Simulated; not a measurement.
Reactions of C2H7NS, SMILES `CSCN`.

Program: an electronic-structure code. Geometries: PBE0-D4/def2-TZVP. ΔE: electronic, gas phase. CBS: MP2 limit from def2 TZ/QZ plus the TZ coupled-cluster correction, frozen cores. This one scheme is used for every species. Functionals use def2-TZVPP. def2 core potentials past Kr. For Se, Te outer-core shells are correlated without core-valence functions, which leaves a few kJ/mol of doubt a bond. Scalar relativity is left out up to krypton. One conformer a species, not always the lowest.

```csv
reaction,MP2/CBS(def2) (eV),B2PLYP (eV),CCSD(T)/CBS(def2) (eV)
`CSCN` + H₂Te → `NC[TeH]` + CH₃SH,0.05,0.10,0.07
`CSCN` + H–F → `CSCF` + NH₃,0.26,0.08,0.18
`CSCN` + `FC1NCO1` → `CN1COC1F` + `NCS`,0.30,0.28,0.27
`CSCN` + H₂O → `CSCO` + NH₃,0.16,0.07,0.13
`CSCN` + `CO[SiH3]` → `CO[SiH2]CN` + CH₃SH,-0.19,-0.20,-0.22
`CSCN` + `C#C[SeH]` → `C#C[Se]C` + `NCS`,0.00,0.01,0.01
```

Largest T1 diagnostic: 0.012, for `FC1NCO1`.

Wall-clock times of runs on species here: PBE0-D4/def2-TZVP vibrational analysis (14 runs), 0.8 s to 3.2 min each. They ran on 2 to 4 threads of various AMD EPYC, Arm Neoverse and Intel Xeon processors (where recorded). Some shared hosts; development build.
